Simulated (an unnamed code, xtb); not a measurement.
## Relative energy of two isomers of C3H4F2Se

Structure I: `CC(=[Se])C(F)F`, a singlet. Structure II: `FC(F)CC=[Se]`, a singlet. Both are isolated molecules in the gas phase, relaxed with B3LYP/def2-SVP, each in the lowest conformer that the search found.

I (Å):

```xyz
10

C    -0.3244    2.9766   -0.3014
C    -1.3100    1.9872   -0.8312
C    -0.9982    0.5385   -0.4969
F     0.2273    0.2157   -0.9978
F    -0.9316    0.3930    0.8563
Se   -2.7512    2.3744   -1.7801
H    -0.2626    2.8805    0.7971
H    -0.5900    4.0055   -0.5713
H     0.6819    2.7346   -0.6869
H    -1.7463   -0.1628   -0.8975
```

II (Å):

```xyz
10

C    -0.6306    1.5429   -0.1861
C    -1.7836    0.6218    0.1885
C    -2.8847    1.3220    0.9264
F    -0.0915    2.0989    0.9354
F    -1.0706    2.5564   -0.9752
Se   -4.6100    1.1284    0.6344
H     0.1741    1.0100   -0.7236
H    -2.1664    0.1220   -0.7138
H    -1.3623   -0.1611    0.8484
H    -2.5433    1.9947    1.7258
```

Runs give these differences E(II) − E(I): GFN2-xTB +3.45 kcal/mol; HF/STO-3G +1.35 kcal/mol (at GFN2-xTB geometries); r2SCAN-D4/def2-SVP +3.44 kcal/mol (at GFN2-xTB geometries).

Task: Estimate E(II) − E(I) at the level CCSD(T)/def2-SVP + ΔMP2/def2-TZVPP.

Result: Calculated at CCSD(T)/def2-SVP + ΔMP2/def2-TZVPP: E(II) − E(I) = +1.88 kcal/mol, so structure I lies lower.

Level by level:

```json
{"level": "GFN2-xTB", "geometry": "GFN2-xTB", "E(II) − E(I) (kcal/mol)": "+3.45", "departure from the last row (kcal/mol)": "+1.57", "job, with rough time for the two": "optimisation"}
{"level": "HF/STO-3G", "geometry": "GFN2-xTB", "E(II) − E(I) (kcal/mol)": "+1.35", "departure from the last row (kcal/mol)": "−0.53", "job, with rough time for the two": "single point, 0.6 s"}
{"level": "r2SCAN-D4/def2-SVP", "geometry": "GFN2-xTB", "E(II) − E(I) (kcal/mol)": "+3.44", "departure from the last row (kcal/mol)": "+1.56", "job, with rough time for the two": "single point, 5.7 s"}
{"level": "B3LYP/def2-SVP", "geometry": "B3LYP/def2-SVP", "E(II) − E(I) (kcal/mol)": "+2.19", "departure from the last row (kcal/mol)": "+0.31", "job, with rough time for the two": "optimisation, 44 s"}
{"level": "HF/def2-SVP", "geometry": "B3LYP/def2-SVP", "E(II) − E(I) (kcal/mol)": "+0.26", "departure from the last row (kcal/mol)": "−1.62", "job, with rough time for the two": "part of the CCSD(T) run"}
{"level": "MP2/def2-SVP", "geometry": "B3LYP/def2-SVP", "E(II) − E(I) (kcal/mol)": "+2.59", "departure from the last row (kcal/mol)": "+0.71", "job, with rough time for the two": "part of the CCSD(T) run"}
{"level": "CCSD(T)/def2-SVP", "geometry": "B3LYP/def2-SVP", "E(II) − E(I) (kcal/mol)": "+1.80", "departure from the last row (kcal/mol)": "−0.08", "job, with rough time for the two": "single point"}
{"level": "CCSD(T)/def2-SVP + ΔMP2/def2-TZVPP", "geometry": "B3LYP/def2-SVP", "E(II) − E(I) (kcal/mol)": "+1.88", "departure from the last row (kcal/mol)": "", "job, with rough time for the two": "single point, 90 s"}
```

As drawn, both hold the same kinds of bond in the same numbers. Structure I has 1 methyl group, II 0.

HF/def2-SVP finds them nearly level. The largest departure from CCSD(T)/def2-SVP + ΔMP2/def2-TZVPP is that of HF/def2-SVP, 1.62 kcal/mol. The last row adds to CCSD(T) the change of the MP2 difference between the two basis sets, here +0.08 kcal/mol.

With thermal terms from frequencies at re-optimised GFN2-xTB minima (ideal gas, soft modes damped towards free rotors, one conformer each, 298.15 K, 1 atm): on the last row, ΔE + ΔZPE = +2.00, ΔH = +1.79, ΔG = +1.97 kcal/mol.

The correlated steps freeze 14 core orbitals; the filled d shell of Se is correlated, in a basis made for valence electrons. Programs: unnamed code, xtb 6.7.1; the last row on 2 threads of Arm Neoverse V2 on a shared host.
